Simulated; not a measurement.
[Cu(dth)(H2O)2]2+ (C₄H₁₄CuO₂S₂²⁺). Charge 2, multiplicity 4. Geometry PBE-D4/def2-SVP; atoms count from 1.

```csv
atom,x (Å),y (Å),z (Å)
Cu1,0.449,1.086,0.904
S2,-1.132,-0.631,0.908
C3,-2.648,0.281,0.553
C4,-1.233,-2.496,-1.280
C5,-0.577,-1.901,-2.338
S6,0.956,0.269,-1.223
C7,2.481,-0.641,-0.900
H8,-3.505,-0.422,0.604
H9,-2.771,1.064,1.332
H10,-2.611,0.768,-0.443
H11,-2.314,-2.334,-1.122
H12,-0.744,-3.260,-0.652
H13,-1.093,-1.205,-3.021
H14,0.440,-2.221,-2.623
H15,2.313,-1.486,-0.201
H16,3.212,0.060,-0.444
H17,2.882,-1.015,-1.863
O18,2.037,2.367,0.903
H19,2.297,2.985,0.189
H20,2.525,2.643,1.706
O21,-0.243,1.873,2.655
H22,-0.254,2.826,2.880
H23,-0.466,1.387,3.476
```

In the quartet geometry the species has come apart into loosely held pieces. At PBE0-D4/def2-TZVP a doublet of charge 2 lies 3.53 eV below the quartet, each at its own geometry.

Q: Estimate the Mulliken populations from the PBE0/def2-TZVP orbitals of the program.

A: 
```tsv
atom	charge (e)	spin (α − β)	d electrons
Cu1	0.36	0.41	9.60
S2	0.15	1.02	–
C3	-0.35	-0.03	–
C4	-0.23	0.22	–
C5	-0.23	0.22	–
S6	0.15	1.02	–
C7	-0.36	-0.03	–
H8	0.22	0.01	–
H9	0.20	0.03	–
H10	0.20	0.03	–
H11	0.21	0.00	–
H12	0.22	-0.01	–
H13	0.22	-0.01	–
H14	0.21	0.00	–
H15	0.20	0.03	–
H16	0.20	0.03	–
H17	0.22	0.01	–
O18	-0.61	0.02	–
H19	0.41	0.00	–
H20	0.41	0.00	–
O21	-0.61	0.02	–
H22	0.41	0.00	–
H23	0.41	0.00	–
```
Mulliken values depend strongly on the basis.

Q: Where does the spin sit?

A: Summed by element: Cu 0.41, S 2.04, C 0.37, H 0.13, O 0.05, of 3 unpaired in all. Largest on single atoms: S6 1.02, S2 1.02, Cu1 0.41.

Q: And the Mayer bond orders between heavy atoms (over 0.3)?

A: Cu1–S2 0.74 (2.33 Å); Cu1–S6 0.74 (2.33 Å); Cu1–O18 0.32 (2.04 Å); Cu1–O21 0.31 (2.04 Å); S2–C3 0.99 (1.80 Å); C4–C5 1.60 (1.38 Å); S6–C7 0.99 (1.80 Å).
